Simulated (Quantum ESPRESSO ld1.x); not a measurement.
The einsteinium ion Es2+, configuration [Rn] 5f11.

All-electron calculation, scalar-relativistic Kohn-Sham, LDA (Slater exchange, VWN5 correlation), spin-polarised, spherical densities, point nucleus; open shells are filled with parallel spins first. Program: ld1.x of Quantum ESPRESSO 7.5.

Energy parts (eV):
| part | energy |
|---|---|
| total | -920125.7 |
| kinetic | 1123716.6 |
| electron-nucleus | -2367018.0 |
| Hartree | 337437.3 |
| exchange-correlation | -14261.6 |

Orbitals (lengths in bohr, moments of r in powers of bohr; r(max) is where P^2 peaks):
orbital  occ.  eigenvalue (eV)    r(max)      <r^2>
1s up       1          -139289  0.007041  0.0002105
1s down     1          -139289  0.007041  0.0002105
2s up       1         -26815.5   0.04290   0.003116
2s down     1         -26815.5   0.04290   0.003116
2p up       3         -21610.9   0.03758   0.002918
2p down     3         -21610.9   0.03758   0.002918
3s up       1         -6935.05    0.1221    0.02001
3s down     1         -6934.66    0.1221    0.02001
3p up       3         -5516.64    0.1270    0.02220
3p down     3         -5516.23    0.1270    0.02220
3d up       5         -4432.93    0.1042    0.01861
3d down     5         -4432.59    0.1042    0.01861
4s up       1         -1849.31    0.2710    0.09095
4s down     1         -1849.02    0.2710    0.09095
4p up       3         -1388.03    0.2937     0.1087
4p down     3         -1387.76    0.2938     0.1087
4d up       5         -975.651    0.2962     0.1176
4d down     5         -975.354    0.2962     0.1176
4f up       7         -555.630    0.2534     0.1118
4f down     7         -555.218    0.2534     0.1117
5s up       1         -434.955    0.5522     0.3722
5s down     1         -433.739    0.5519     0.3716
5p up       3         -287.293    0.6188     0.4817
5p down     3         -285.795    0.6183     0.4808
5d up       5         -146.822    0.6910     0.6532
5d down     5         -145.125    0.6903     0.6524
5f up       7         -20.0106    0.8483      1.592
5f down     4         -18.4251    0.8484      1.656
6s up       1         -73.8370     1.160      1.809
6s down     1         -72.3672     1.162      1.824
6p up       3         -39.8582     1.416      2.937
6p down     3         -38.8162     1.423      2.988
6d up       0         -13.4910     2.111      7.817
6d down     0         -13.0884     2.149      8.132
7s up       0         -15.7972     2.863      11.35
7s down     0         -15.5679     2.888      11.56

The highest occupied level is 5f down at -18.425 eV. For comparison, the ionisation energy in NIST's Atomic Spectra Database is 22.7 eV (semi-empirical). In exact Kohn-Sham theory the highest level is minus the ionisation energy, but local and semilocal functionals leave it too shallow, through self-interaction and a potential that decays too fast; potentials with the right tail come closer. The density falls to 0.001 e/bohr^3 at r = 3.53 bohr. Spin moment in Bohr magnetons: 3. Summed over all electrons, <r^2> = 53.30 bohr^2, which gives a Langevin (diamagnetic) susceptibility term of -42.2 x 10^-6 cm^3/mol.

Beside tabulated values, note that scalar-relativistic runs lack spin-orbit coupling.

The calculation behind this needed 1.1 s of wall time on one thread (processor not recorded).
